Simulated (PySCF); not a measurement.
Isomers of C3H12BPSi, one conformer each; single-point electronic energies without zero-point terms and without any empirical dispersion term.

Level: PBE0/pcSseg-1 in PySCF, non-relativistic, each on one gas-phase PBE0-D3(BJ)/def2-SVP geometry that isn't relaxed in the solvent. The solvent is an IEF-PCM continuum (Bondi radii, 1.10 Å for H, scaled by 1.2). Only the electrostatic response of the medium enters.

```
               isomer  relative energy, gas (kJ/mol)  dipole (D)
      `CCB(C)P[SiH3]`                            0.0        1.37
        `CCCBP[SiH3]`                           46.8        1.18
        `BP[SiH2]CCC`                           57.4        2.01
`B([C@H](CC)[SiH3])P`                           71.9        0.97
```

Q: How do the relative energies look in tetrahydrofuran (ε = 7.426)?

A: 
```tsv
isomer	relative energy, solvent (kJ/mol)	E(solvent) − E(gas) (kJ/mol)	dipole in solvent (D)
`CCB(C)P[SiH3]`	0.0	-6.4	1.79
`CCCBP[SiH3]`	48.0	-5.2	1.51
`BP[SiH2]CCC`	57.7	-6.0	2.45
`B([C@H](CC)[SiH3])P`	72.2	-6.1	1.26
```

The order is unchanged. Conformers: `[CH3:1][CH2:2][B:3]([CH3:4])[PH:5][SiH3:6]` with C1–C2–B3–C4 16°, C2–B3–P5–Si6 -124°; `[CH3:1][CH2:2][CH2:3][BH:4][PH:5][SiH3:6]` with C1–C2–C3–B4 -65°, C2–C3–B4–P5 149°, C3–B4–P5–Si6 -135°; `[BH2:1][PH:2][SiH2:3][CH2:4][CH2:5][CH3:6]` with H–B1–P2–Si3 -46° and 142°, B1–P2–Si3–C4 177°, P2–Si3–C4–C5 172°, Si3–C4–C5–C6 62°; `[CH3:1][CH2:2][C@H:3]([SiH3:4])[BH:5][PH2:6]` with C1–C2–C3–Si4 -176°, C2–C3–B5–P6 -146°, C3–B5–P6–H -137° and -35°. `CCB(C)P[SiH3]` gains most from the continuum, while `BP[SiH2]CCC` has the largest gas-phase dipole. The gains span 1.2 kJ/mol, the gas-phase energies 71.9 kJ/mol.

Run times: 8 timed runs behind this (PBE0/pcSseg-1 NMR shielding; inputs of 18 atoms) needed 19 to 28 s of wall time each (median 23 s), on one thread of Arm Neoverse V1 or Intel Xeon 6975P-C. The hosts were shared with other jobs, which can slow a run.
